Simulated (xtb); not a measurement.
xtb input (GFN2-xTB):

```bash
xtb mol.xyz --gfn 2 --sp --chrg 0 --uhf 0
```
mol.xyz:
```
4

La     0.03573822    -0.30860268     0.08254766
F      2.13136139    -0.78223000     0.06698704
F     -0.94720024    -0.63086990     1.96567731
Cl    -0.74673699     1.78283836    -1.35289388
```

Output:

```
           -------------------------------------------------
          |                Calculation Setup                |
           -------------------------------------------------

           -------------------------------------------------
          |                 G F N 2 - x T B                 |
           -------------------------------------------------

        Reference                      10.1021/acs.jctc.8b01176
      * Hamiltonian:
        H0-scaling (s, p, d)           1.850000    2.230000    2.230000
        zeta-weighting                 0.500000
      * Dispersion:
        s8                             2.700000
        a1                             0.520000
        a2                             5.000000
        s9                             5.000000
      * Repulsion:
        kExp                           1.500000    1.000000
        rExp                           1.000000
      * Coulomb:
        alpha                          2.000000
        third order                    shell-resolved
        anisotropic                    true
        a3                             3.000000
        a5                             4.000000
        cn-shift                       1.200000
        cn-exp                         4.000000
        max-rad                        5.000000

          ...................................................
          :                      SETUP                      :
          :.................................................:
          :  # basis functions                  28          :
          :  # atomic orbitals                  26          :
          :  # shells                           10          :
          :  # electrons                        24          :
          :  max. iterations                   250          :
          :  Hamiltonian                  GFN2-xTB          :
          :  restarted?                      false          :
          :  GBSA solvation                  false          :
          :  PC potential                    false          :
          :  electronic temp.          300.0000000     K    :
          :  accuracy                    1.0000000          :
          :  -> integral cutoff          0.2500000E+02      :
          :  -> integral neglect         0.1000000E-07      :
          :  -> SCF convergence          0.1000000E-05 Eh   :
          :  -> wf. convergence          0.1000000E-03 e    :
          :  Broyden damping             0.4000000          :
          :  net charge                          0          :
          :  unpaired electrons                  0          :
          ...................................................

 iter      E             dE          RMSdq      gap      omega  full diag
   1      1.9961604  0.199616E+01  0.575E+01    0.23       0.0  T
   2    -14.0723843 -0.160685E+02  0.290E+01   11.90       1.0  T
   3    -14.4862176 -0.413833E+00  0.222E+01    5.26       1.0  T
   4    -14.4919415 -0.572386E-02  0.221E+01    5.20       1.0  T
   5    -14.7869201 -0.294979E+00  0.142E+01    4.41       1.0  T
   6    -12.8229495  0.196397E+01  0.223E+01    0.01       1.0  T
[...]
                  HL-Gap            0.0642364 Eh            1.7480 eV
             Fermi-level           -0.4347849 Eh          -11.8311 eV

 SCC (total)                   0 d,  0 h,  0 min,  0.011 sec
 SCC setup                      ...        0 min,  0.000 sec (  0.493%)
 Dispersion                     ...        0 min,  0.000 sec (  0.150%)
 classical contributions        ...        0 min,  0.000 sec (  0.087%)
 integral evaluation            ...        0 min,  0.001 sec (  5.694%)
 iterations                     ...        0 min,  0.010 sec ( 85.804%)
 molecular gradient             ...        0 min,  0.001 sec (  7.099%)
 printout                       ...        0 min,  0.000 sec (  0.611%)

         :::::::::::::::::::::::::::::::::::::::::::::::::::::
         ::                     SUMMARY                     ::
         :::::::::::::::::::::::::::::::::::::::::::::::::::::
         :: total energy             -15.390454317936 Eh    ::
         :: gradient norm              0.018587793972 Eh/a0 ::
         :: HOMO-LUMO gap              1.747961671027 eV    ::
         ::.................................................::
         :: SCC energy               -15.394559160841 Eh    ::
         :: -> isotropic ES            0.061879560034 Eh    ::
         :: -> anisotropic ES          0.006001565407 Eh    ::
         :: -> anisotropic XC         -0.013660621437 Eh    ::
         :: -> dispersion             -0.002402797530 Eh    ::
         :: repulsion energy           0.004104842905 Eh    ::
         :: add. restraining           0.000000000000 Eh    ::
         :: total charge               0.000000000000 e     ::
         :::::::::::::::::::::::::::::::::::::::::::::::::::::

           -------------------------------------------------
          |                Property Printout                |
           -------------------------------------------------

    * Orbital Energies and Occupations

         #    Occupation            Energy/Eh            Energy/eV
      -------------------------------------------------------------
         1        2.0000           -1.1157452             -30.3610
         2        2.0000           -0.8530929             -23.2138
         3        2.0000           -0.8359395             -22.7471
         4        2.0000           -0.5571070             -15.1597
         5        2.0000           -0.5016759             -13.6513
         6        2.0000           -0.4958512             -13.4928
         7        2.0000           -0.4946572             -13.4603
         8        2.0000           -0.4927003             -13.4071
         9        2.0000           -0.4913719             -13.3709
        10        2.0000           -0.4843266             -13.1792
        11        2.0000           -0.4680276             -12.7357
        12        2.0000           -0.4669031             -12.7051 (HOMO)
        13                         -0.4026667             -10.9571 (LUMO)
        14                         -0.4003207             -10.8933
        15                         -0.3992496             -10.8641
        16                         -0.3975619             -10.8182
        17                         -0.3906515             -10.6302
        18                         -0.3006562              -8.1813
Note: The following floating-point exceptions are signalling: IEEE_UNDERFLOW_FLAG IEEE_DENORMAL
normal termination of xtb
        19                         -0.0114058              -0.3104
        20                         -0.0079393              -0.2160
        21                         -0.0065117              -0.1772
        22                         -0.0056474              -0.1537
        23                         -0.0056337              -0.1533
       ...                                ...                  ...
        26                          0.4141271              11.2690
      -------------------------------------------------------------
                  HL-Gap            0.0642364 Eh            1.7480 eV
             Fermi-level           -0.4347849 Eh          -11.8311 eV

     #   Z          covCN         q      C6AA      α(0)
     1  57 La       1.935     0.812  1296.025   126.371
     2   9 F        0.616    -0.351    12.964     4.248
     3   9 F        0.616    -0.351    12.964     4.248
     4  17 Cl       0.704    -0.109   102.193    15.462

 Mol. C6AA /au·bohr⁶  :       2621.422762
 Mol. C8AA /au·bohr⁸  :     441808.665727
 Mol. α(0) /au        :        150.327731

Wiberg/Mayer (AO) data.
largest (>0.10) Wiberg bond orders for each atom

 ---------------------------------------------------------------------------
     #   Z sym  total        # sym  WBO       # sym  WBO       # sym  WBO
 ---------------------------------------------------------------------------
     1  57 La   2.882 --     4 Cl   1.085     2 F    0.899     3 F    0.899
     2   9 F    1.081 --     1 La   0.899     4 Cl   0.124
     3   9 F    1.081 --     1 La   0.899     4 Cl   0.124
     4  17 Cl   1.332 --     1 La   1.085     3 F    0.124     2 F    0.124
 ---------------------------------------------------------------------------

Topologies differ in total number of bonds
Writing topology from bond orders to xtbtopo.mol

molecular dipole:
                 x           y           z       tot (Debye)
 q only:       -0.578       0.097      -0.944
   full:       -0.576      -0.364      -0.905       2.878
molecular quadrupole (traceless):
                xx          xy          yy          xz          yz          zz
 q only:       -3.152       2.744       4.065       2.659       3.733      -0.913
  q+dip:       -2.990       3.927       4.341       2.273       5.655      -1.351
   full:       -4.301       5.804       6.106       3.435       8.390      -1.805

           -------------------------------------------------
          | TOTAL ENERGY              -15.390454317936 Eh   |
          | GRADIENT NORM               0.018587793972 Eh/α |
          | HOMO-LUMO GAP               1.747961671027 eV   |
           -------------------------------------------------

------------------------------------------------------------------------
------------------------------------------------------------------------
 total:
 SCF:
```
